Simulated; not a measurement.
Born–Oppenheimer molecular dynamics of CH9NOSi (13 atoms, charge 0, multiplicity 1). It starts at the highest image of a converged band. Of that band: Neighbouring images differ by up to 2.6 eV, so the band resolves the path poorly. A vibrational analysis at the climbing image gives one clearly imaginary mode, 1059i cm⁻¹: a first-order saddle point.

These are results of RKS BLYP/def2-SVP, not measurements.

```json
{
  "ensemble": "NVE (velocity Verlet)",
  "time step": "0.5 fs",
  "steps asked": "200",
  "starting velocities drawn for": "300 K",
  "seed": "2522"
}
```

Frames 2.5 fs apart, positions in Å.

Velocities at 30 fs (Å/ps):

```
Si -9.40 2.64 6.15
N 1.98 4.79 -0.87
H 8.20 -14.36 -5.72
H 23.49 -17.05 -8.00
O 3.42 0.73 -0.10
H -33.94 49.98 30.13
C 15.89 -19.66 -15.07
H 9.20 20.45 24.04
H -2.37 23.84 -18.29
H -5.04 17.05 -9.16
H 12.46 -0.47 6.51
H -17.33 19.03 4.15
H -4.22 -15.72 -1.68
```

```xyz
13
Properties=species:S:1:pos:R:3 time_fs=30 energy_less_start_eV=-0.825 T=878
Si 0.224 0.867 0.091
N -1.094 -0.251 0.850
H 1.632 0.618 0.473
H 0.020 1.025 -1.373
O -0.123 2.380 0.706
H -0.036 -0.940 -0.236
C 0.802 -1.410 -0.868
H -2.042 0.144 0.731
H -0.848 -0.339 1.826
H -0.661 2.932 0.166
H 1.532 -1.866 -0.179
H 1.257 -0.675 -1.527
H 0.242 -2.276 -1.311
13
Properties=species:S:1:pos:R:3 time_fs=32.5 energy_less_start_eV=-0.505 T=658
Si 0.200 0.875 0.107
N -1.089 -0.236 0.845
H 1.645 0.580 0.468
H 0.073 0.984 -1.394
O -0.114 2.383 0.707
H -0.074 -0.885 -0.201
C 0.839 -1.460 -0.902
H -2.018 0.199 0.799
H -0.856 -0.286 1.822
H -0.683 2.985 0.134
H 1.570 -1.864 -0.165
H 1.225 -0.644 -1.539
H 0.243 -2.299 -1.330
13
Properties=species:S:1:pos:R:3 time_fs=35 energy_less_start_eV=-1.035 T=1027
Si 0.175 0.882 0.122
N -1.083 -0.217 0.839
H 1.624 0.548 0.479
H 0.107 0.952 -1.400
O -0.107 2.394 0.708
H 0.009 -1.002 -0.272
C 0.866 -1.508 -0.928
H -2.002 0.263 0.868
H -0.860 -0.251 1.878
H -0.665 2.996 0.142
H 1.610 -1.855 -0.172
H 1.214 -0.669 -1.583
H 0.268 -2.305 -1.379
13
Properties=species:S:1:pos:R:3 time_fs=37.5 energy_less_start_eV=-1.106 T=1079
Si 0.151 0.890 0.135
N -1.079 -0.194 0.839
H 1.560 0.523 0.507
H 0.120 0.932 -1.380
O -0.103 2.413 0.709
H 0.157 -1.217 -0.397
C 0.890 -1.550 -0.947
H -1.985 0.327 0.921
H -0.867 -0.233 1.888
H -0.620 2.981 0.179
H 1.652 -1.855 -0.215
H 1.220 -0.760 -1.637
H 0.315 -2.332 -1.465
13
Properties=species:S:1:pos:R:3 time_fs=40 energy_less_start_eV=-1.631 T=1443
Si 0.128 0.897 0.147
N -1.076 -0.168 0.847
H 1.478 0.501 0.553
H 0.106 0.925 -1.340
O -0.095 2.433 0.715
H 0.105 -1.342 -0.369
C 0.927 -1.601 -0.979
H -1.952 0.378 0.946
H -0.868 -0.237 1.839
H -0.627 3.030 0.163
H 1.716 -1.886 -0.283
H 1.244 -0.870 -1.700
H 0.403 -2.399 -1.575
13
Properties=species:S:1:pos:R:3 time_fs=42.5 energy_less_start_eV=-1.496 T=1354
Si 0.106 0.904 0.158
N -1.079 -0.141 0.857
H 1.415 0.473 0.622
H 0.069 0.927 -1.308
O -0.088 2.457 0.723
H -0.032 -1.404 -0.281
C 0.965 -1.662 -1.017
H -1.931 0.420 0.940
H -0.839 -0.272 1.827
H -0.638 3.087 0.143
H 1.809 -1.955 -0.364
H 1.286 -0.940 -1.779
H 0.548 -2.487 -1.673
13
Properties=species:S:1:pos:R:3 time_fs=45 energy_less_start_eV=-1.603 T=1428
Si 0.085 0.913 0.168
N -1.086 -0.114 0.868
H 1.386 0.439 0.708
H 0.013 0.937 -1.304
O -0.085 2.489 0.728
H -0.023 -1.484 -0.308
C 0.990 -1.728 -1.051
H -1.945 0.455 0.924
H -0.791 -0.334 1.863
H -0.598 3.091 0.174
H 1.901 -2.040 -0.458
H 1.323 -0.972 -1.837
H 0.728 -2.580 -1.733
13
Properties=species:S:1:pos:R:3 time_fs=47.5 energy_less_start_eV=-1.968 T=1681
Si 0.068 0.924 0.177
N -1.097 -0.089 0.885
H 1.368 0.410 0.788
H -0.053 0.952 -1.320
O -0.080 2.522 0.735
H 0.144 -1.593 -0.459
C 1.010 -1.797 -1.085
H -1.979 0.464 0.920
H -0.773 -0.390 1.848
H -0.568 3.111 0.191
H 1.955 -2.111 -0.560
H 1.330 -1.003 -1.831
H 0.902 -2.678 -1.761
13
Properties=species:S:1:pos:R:3 time_fs=50 energy_less_start_eV=-1.610 T=1436
Si 0.055 0.937 0.187
N -1.113 -0.066 0.907
H 1.336 0.399 0.839
H -0.118 0.967 -1.330
O -0.073 2.551 0.744
H 0.268 -1.697 -0.581
C 1.043 -1.871 -1.129
H -2.011 0.431 0.942
H -0.797 -0.428 1.785
H -0.580 3.188 0.155
H 1.978 -2.152 -0.638
H 1.308 -1.039 -1.777
H 1.034 -2.775 -1.778
13
Properties=species:S:1:pos:R:3 time_fs=52.5 energy_less_start_eV=-2.080 T=1762
Si 0.044 0.953 0.197
N -1.133 -0.045 0.926
H 1.290 0.407 0.847
H -0.171 0.982 -1.315
O -0.068 2.583 0.750
H 0.158 -1.769 -0.531
C 1.100 -1.955 -1.192
H -2.058 0.367 0.987
H -0.833 -0.484 1.776
H -0.560 3.224 0.151
H 2.014 -2.167 -0.650
H 1.281 -1.045 -1.740
H 1.105 -2.865 -1.808
13
Properties=species:S:1:pos:R:3 time_fs=55 energy_less_start_eV=-1.832 T=1590
Si 0.035 0.972 0.208
N -1.156 -0.024 0.943
H 1.249 0.425 0.821
H -0.207 0.995 -1.276
O -0.063 2.614 0.753
H 0.099 -1.878 -0.509
C 1.156 -2.041 -1.251
H -2.133 0.291 1.045
H -0.873 -0.557 1.812
H -0.506 3.216 0.181
H 2.072 -2.163 -0.596
H 1.259 -1.026 -1.750
H 1.124 -2.952 -1.870
13
Properties=species:S:1:pos:R:3 time_fs=57.5 energy_less_start_eV=-2.076 T=1760
Si 0.024 0.995 0.219
N -1.182 -0.008 0.965
H 1.245 0.439 0.776
H -0.225 1.007 -1.236
O -0.056 2.640 0.758
H 0.204 -2.035 -0.600
C 1.203 -2.120 -1.298
H -2.197 0.206 1.094
H -0.929 -0.593 1.798
H -0.488 3.257 0.159
H 2.091 -2.151 -0.548
H 1.236 -1.069 -1.776
H 1.119 -3.022 -1.957
```

Of the whole run (100 fs, mean temperature of the second half 1662 K): The conserved energy stayed within 0.56 meV per atom of its start (net change 0.042 meV per atom), so the integration is sound. The kinetic energy rose, since the run started high on the potential surface and went downhill. It ends in pieces (CH4 + H5NOSi), so much of that is their flight and rotation, not heat. A run of 0.1 ps of so small a system gives no equilibrium averages. The orbitals stay closed-shell, which can raise the energy where a bond breaks towards radicals; this wasn't checked here.

Time of the run: 3.9 min on 2 threads of Intel(R) Xeon(R) Platinum 8488C (Sapphire Rapids) (shared host), peak memory 0.15 GiB.
